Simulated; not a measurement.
A set of 12 reactions (substitution), with CCSD(T)/CBS values in kJ/mol:

```csv
reaction,ΔE
`C[SiH2]C(O)F` + H₂S → `C[SiH2]C(F)S` + H₂O,-19.6
`C[S][SbH][CH3]` + `S=CS` → `CSC=S` + `[CH3][SbH][SH]`,-9.0
`COC(F)C(F)F` + `OC(F)(F)F` → `FC(F)OC(F)(F)F` + `COCF`,28.8
`C[Si](F)(F)[GeH3]` + `COB(O)Br` → `COB(Br)OC` + `F[SiH](F)[GeH3]`,110.5
`C[O][SbH][SiH3]` + `BSC(O)O` → `BSC(O)OC` + `[OH][SbH][SiH3]`,-15.3
`[NH2][Al]([Cl])[CH2][SiH3]` + `[AsH3]` → `[SiH3]C[AsH2]` + `[NH2][AlH][Cl]`,43.3
`C=C(C)Cl` + HI → `C=C(Cl)I` + CH₄,23.4
`CC1[SiH2]C1=O` + `O[SiH2]S` → `CO[SiH2]S` + `O=C1C[SiH2]1`,64.9
`CCCBO` + `OB(S)Cl` → `COB(S)Cl` + `CCBO`,56.4
`OCC[SiH2]S` + H–F → `FC[SiH2]S` + CH₃OH,90.3
`CCCCNC` + `BO` → `BOCCC` + `CNC`,43.0
`C[C@@H]1C[Si@@H]1F` + `O[SiH2]N[SiH2]Cl` → `CN([SiH2]O)[SiH2]Cl` + `F[SiH]1CC1`,46.8
```

Isolated molecules relaxed with PBE0-D4/def2-TZVP; ΔE leaves out vibrations. CCSD(T)/CBS adds triple-zeta CCSD(T) − MP2 to the extrapolated MP2 energy (def2 sets, frozen cores). This one scheme is used for every species. Functionals use def2-TZVPP. B3LYP here is the variant with VWN-RPA as its local correlation; programs differ in this. Elements past krypton have def2 core potentials. For As, Br, Ge, I, Sb outer-core shells are correlated without core-valence functions, which leaves a few kJ/mol of doubt a bond. Scalar relativity is left out up to krypton. Each species was taken in one conformer, which may not be the lowest.

(1) Give the mean, mean absolute and largest difference (level minus CCSD(T)/CBS, kJ/mol) for: PBE-D4, r2SCAN-D4, PBE0-D4, ωB97X-V, ωB97M-V, B2PLYP, r2SCAN, PBE0, B3LYP, CCSD(T)/def2-TZVPP, HF/def2-QZVPP, SCS-MP2/def2-QZVPP, HF/CBS(def2), CCSD/CBS(def2). (Best estimate.)

The largest T1 diagnostic in the set is 0.018, for `S=CS` (customary mark 0.02).

CCSD(T)/CBS is a level of theory with its own doubt, and the functionals carry their triple-zeta basis error, so these figures describe this set and don't rank the functionals.

Answers

(1) Computed: 
```tsv
level	mean	mean absolute	largest
PBE-D4	-2.0	3.7	-13.6
r2SCAN-D4	-0.9	4.4	-13.5
PBE0-D4	-0.1	3.0	-7.6
ωB97X-V	-2.3	5.8	-15.0
ωB97M-V	-0.6	4.0	-10.7
B2PLYP	-2.5	5.0	-16.8
r2SCAN	-1.1	4.7	-15.8
PBE0	-0.4	4.3	-14.5
B3LYP	-4.3	8.6	-30.5
CCSD(T)/def2-TZVPP	-0.3	2.4	7.6
HF/def2-QZVPP	-4.9	13.9	-32.9
SCS-MP2/def2-QZVPP	-1.3	1.7	-4.4
HF/CBS(def2)	-4.9	13.9	-33.0
CCSD/CBS(def2)	0.1	1.6	4.6
```

Wall-clock times of runs on species here (2 to 19 atoms): PBE-D4/def2-TZVPP single point (48 runs), 0.2 to 6.5 s each on 2 to 8 threads, plus one NVIDIA H100 GPU for 4 of the runs; B97M-V/def2-TZVPP single point (33 runs), 0.45 to 16 s each on 2 to 8 threads, plus one NVIDIA H100 GPU for one of the runs; MP2/def2-QZVPP single point (38 runs), 4.1 to 45 s each on 2 to 8 threads, plus one NVIDIA H100 GPU for 6 of the runs; PBE0-D4/def2-TZVP vibrational analysis (33 runs), 0.8 s to 4.6 min each on 2 to 8 threads, plus one NVIDIA H100 GPU for 2 of the runs. They ran on various AMD EPYC, Arm Neoverse and Intel Xeon processors (where recorded). Some hosts and some GPUs were shared, so the times are rough. The program was a development build.
